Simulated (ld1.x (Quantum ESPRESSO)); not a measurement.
The numbers below are computed, except where a source is named.
Hardness and transferability of assorted potentials

Generated with ld1.x 7.5 (TM, RRKJ, ultrasoft, PAW), atompaw 4.2 or ONCVPSP 4.0.1. The cutoff is in Ry: for ld1.x and atompaw files where the sum of valence levels is converged to 10 mRy in a Bessel basis, for ONCV files where the hardest occupied wave has 1 mHa per electron of residual kinetic energy. The error is the largest all-electron minus pseudo excitation energy over each file’s own test configurations (ionisations up to +4, promotions, holes and added fractions of an electron), all of which were solved. The labels leave out finer settings (local radius, basis sizes, second energies), which also bear on the numbers. Spin-polarised tests are not counted. The rows are a selection from randomly drawn settings: files with unsolved tests, undetermined cutoffs or missed reference levels are left out.

A true bound ghost makes a file unfit for plane-wave use even where its test errors are small: the radial tests pick states by their node count and pass the ghost by.

```csv
element,potential,cutoff (Ry),largest error (meV),bound ghosts
S,"RRKJ, PBE, scalar-relativistic, rc 1.66/1.72 (sp), local p, core correction yes, reference 3s2 3p4",40,+155,none
V,"TM semilocal, LDA (PZ), scalar-relativistic, rc 1.45/1.45/2.30 (spd), local d, core correction yes, reference 3s2 3p6 3d3 4s0 4p0",50,+1907,none
Cu,"TM semilocal, PBE, scalar-relativistic, rc 2.15/2.90/1.25 (spd), local d, core correction yes, reference 3d10 4s1 4p0",160,-1853,none
As,"TM, LDA (PZ), scalar-relativistic, rc 1.30/1.55/1.10 (spd), local d, core correction yes, reference 3d10 4s2 4p0",230,-901,"s, p"
Ag,"TM, PBEsol, non-relativistic, rc 2.10/1.15/1.25 (spd), local d, core correction no, reference 4p6 4d9.5 5s0 5p0",120,-51,s
Os,"TM, PBEsol, scalar-relativistic, rc 2.30/2.05/2.10 (spd), local p, core correction yes, reference 5d5 6s0 6p0",35,-150,s
Po,"TM, PBEsol, fully relativistic, rc 1.65/1.70/1.30 (spd), local s, core correction no, reference 5d10 6s2 6p1",90,+47,p3/2
```

Fill in the row for Sn: TM, PBE, scalar-relativistic, rc 1.50/1.75/0.90/1.75 (spdf), local d, core correction yes, reference 4d10 5s1 5p0.

cutoff 160 Ry, largest error -252 meV, bound ghosts: s, p.

Time and hardware: 8 timed runs behind this took 0.72 to 3.7 s of wall time each (median 1.4 s), on one thread (processor not recorded).
